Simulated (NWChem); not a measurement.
# AlH5O; SMILES of its parts O.[AlH3]

```xyz
7

Al     0.0000     0.7927     0.0092
H      0.0032     1.2240     1.5440
H      1.3707     0.9124    -0.8179
H     -1.3740     0.9122    -0.8123
O      0.0000    -1.2649     0.0887
H      0.7811    -1.6173    -0.3711
H     -0.7812    -1.6170    -0.3709
```
Atoms are numbered in this order, from 1.

The geometry was optimised at B3LYP/6-31G* (spherical d).

 States above −ε(HOMO) = 6.3 eV lie in this functional's continuum and hang on the basis.

Question: List the 6 lowest vertical singlet excitations and the 6 lowest triplet ones from PBE/6-31+G* (spherical d), TDA (NWChem).

Answer: 
```
state  energy (eV)  oscillator strength  leading excitation (squared amplitude)
-----  -----------  -------------------  --------------------------------------
S1            4.56                0.007                      HOMO → LUMO (1.00)
S2            4.71                0.007                    HOMO−1 → LUMO (1.00)
S3            6.63                0.030                    HOMO → LUMO+1 (0.97)
S4            6.80                0.010                  HOMO−1 → LUMO+1 (0.54)
S5            6.87                0.029                    HOMO → LUMO+2 (0.55)
S6            6.98                0.049                  HOMO−1 → LUMO+2 (0.55)
T1            4.42       spin-forbidden                      HOMO → LUMO (1.00)
T2            4.55       spin-forbidden                    HOMO−1 → LUMO (1.00)
T3            6.36       spin-forbidden                    HOMO → LUMO+1 (0.97)
T4            6.49       spin-forbidden                  HOMO−1 → LUMO+1 (0.97)
T5            6.63       spin-forbidden                    HOMO−2 → LUMO (0.96)
T6            6.78       spin-forbidden                    HOMO → LUMO+2 (0.98)
```
